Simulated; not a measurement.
Values are calculated unless marked as measured or tabulated.
Species: Bi11+. Configuration: [Kr] 4d10 4f14 5s2 5p(1/2: 2, 3/2: 3) 5d(3/2: 4, 5/2: 1) (not the ground configuration).

Code: a radial shooting solver on a logarithmic mesh with Libxc functionals. Model: Dirac Kohn-Sham, relativistic LDA (MacDonald-Vosko exchange, VWN5 correlation), spin-unpolarised, spherical densities, finite nucleus; Fermi nuclear charge, rms radius 5.5211 fm.

Energy parts (eV):
part                       energy
total                  -584478.55
kinetic                 679952.88
electron-nucleus      -1466345.78
Hartree                 210970.56
exchange-correlation     -9056.20

Orbitals (lengths in bohr, moments of r in powers of bohr):
| orbital | occ. | eigenvalue (eV) | <r> | <r^2> | small-component weight |
|---|---|---|---|---|---|
| 1s1/2 | 2 | -89981.25 | 0.01587 | 0.0003497 | 9.97e-02 |
| 2s1/2 | 2 | -16332.89 | 0.06607 | 0.005233 | 2.31e-02 |
| 2p1/2 | 2 | -15718.58 | 0.05411 | 0.003672 | 2.32e-02 |
| 2p3/2 | 4 | -13431.84 | 0.06310 | 0.004849 | 2.04e-02 |
| 3s1/2 | 2 | -4090.424 | 0.1716 | 0.03385 | 7.79e-03 |
| 3p1/2 | 2 | -3809.356 | 0.1620 | 0.03067 | 7.75e-03 |
| 3p3/2 | 4 | -3296.576 | 0.1784 | 0.03696 | 6.92e-03 |
| 3d3/2 | 4 | -2831.070 | 0.1547 | 0.02809 | 6.82e-03 |
| 3d5/2 | 6 | -2721.624 | 0.1597 | 0.02979 | 6.60e-03 |
| 4s1/2 | 2 | -1084.629 | 0.3779 | 0.1613 | 2.71e-03 |
| 4p1/2 | 2 | -961.6836 | 0.3783 | 0.1630 | 2.62e-03 |
| 4p3/2 | 4 | -834.6735 | 0.4128 | 0.1937 | 2.29e-03 |
| 4d3/2 | 4 | -633.1017 | 0.4156 | 0.1994 | 2.10e-03 |
| 4d5/2 | 6 | -609.1953 | 0.4265 | 0.2098 | 2.02e-03 |
| 4f5/2 | 6 | -346.0468 | 0.4337 | 0.2235 | 1.67e-03 |
| 4f7/2 | 8 | -340.4751 | 0.4395 | 0.2294 | 1.64e-03 |
| 5s1/2 | 2 | -338.7552 | 0.8101 | 0.7325 | 7.99e-04 |
| 5p1/2 | 2 | -294.1438 | 0.8503 | 0.8098 | 7.25e-04 |
| 5p3/2 | 3 | -266.5062 | 0.9209 | 0.9486 | 6.37e-04 |
| 5d3/2 | 4 | -199.4328 | 1.038 | 1.213 | 5.01e-04 |
| 5d5/2 | 1 | -195.1026 | 1.060 | 1.265 | 4.84e-04 |

The highest occupied level is 5d5/2 at -195.10 eV. Summed over all electrons, <r^2> = 19.31 bohr^2, which gives a Langevin (diamagnetic) susceptibility term of -15.3 x 10^-6 cm^3/mol. The density falls to 0.001 e/bohr^3 at r = 2.30 bohr. The electron density at the nucleus is 2.922e+06 e/bohr^3.

The calculation behind this took 0.23 s of wall time on one thread (processor not recorded).
